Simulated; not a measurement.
Results of a calculation; reference values are marked as such.
All-electron atom: Pa LXV in [Ar] 3d9 (the NIST ground configuration). Code: a radial shooting solver on a logarithmic mesh with Libxc functionals. Model: scalar-relativistic Kohn-Sham, LB94 model potential, spin-polarised, spherical densities, finite nucleus; open shells are filled with parallel spins first (spin-orbit coupling, left out, can overturn this in heavy ions); Fermi nuclear charge, rms radius 5.6995 fm.

Radial electron density D(r) = 4 pi r^2 rho(r):

```
   r/bohr * D(r) (the largest magnitude, 171, reaches the edge; | marks zero)
0.0005514 |  *
0.0006843 |   *
0.0008493 |    *
 0.001054 |      *
 0.001308 |        *
 0.001624 |           *
 0.002015 |               *
 0.002501 |                   *
 0.003104 |                        *
 0.003852 |                             *
 0.004781 |                                  *
 0.005886 |                                     *
 0.007306 |                                        *
 0.009067 |                                         *
  0.01125 |                                        *
  0.01397 |                                     *
  0.01733 |                                   *
  0.02151 |                                     *
   0.0267 |                                          *
  0.03314 |                                                 *
  0.04113 |                                                      *
  0.05104 |                                                    *
  0.06335 |                                            *
  0.07862 |                                      *
  0.09758 |                                        *
   0.1211 |                                            *
   0.1503 |                                      *
   0.1865 |                       *
   0.2315 |        *
   0.2873 | *
   0.3566 *
   0.4426 *
```

D(r) has 3 maxima, at r = 0.00871, 0.0428, 0.122 bohr, and minima at 0.0179, 0.0825 bohr, inside which lie 1.86, 11.15 electrons.

The calculation behind this took 0.13 s (wall time) on one thread (processor not recorded).
